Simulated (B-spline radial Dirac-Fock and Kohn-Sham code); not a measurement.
No⁶⁵⁺: scattering cross sections and density moments

System: the No⁶⁵⁺ ion, [Kr] 4d1.

These are calculated numbers from a radial finite-basis atomic code; the model is Dirac-Fock orbitals of the configuration average with a finite nucleus.

| Quantity | Value |
| --- | --- |
| Sum of ⟨r⟩ | 4.931 bohr |
| Sum of ⟨r²⟩ | 1.025 bohr² |
| Sum of ⟨1/r⟩ | 809.09 per bohr |
| Langevin diamagnetic susceptibility | -0.812 × 10⁻⁶ cm³/mol |
| Lamb shielding (α²/3)Σ⟨1/r⟩ | 14360 ppm |

Coherent scattering is the Thomson cross section weighted by f₀², without anomalous dispersion; incoherent scattering is Klein-Nishina weighted by S. The Lamb formula is the non-relativistic shielding expression. Electron correlation is left out. A dash stands where the photon energy is too low for the impulse approximation behind that column.

| hν (keV) | coherent (b) | incoherent (b) | incoherent per electron (b) |
| --- | --- | --- | --- |
| 1 | 909.5 | – | – |
| 2 | 905.9 | – | – |
| 5 | 881.4 | – | – |
| 10 | 803.8 | – | – |
| 20 | 597.3 | – | – |
| 50 | 244.4 | 8.502 | 0.230 |
| 200 | 30.05 | 11.96 | 0.323 |
| 1000 | 1.636 | 7.546 | 0.204 |

Incoherent scattering overtakes coherent scattering between 200 and 1000 keV.
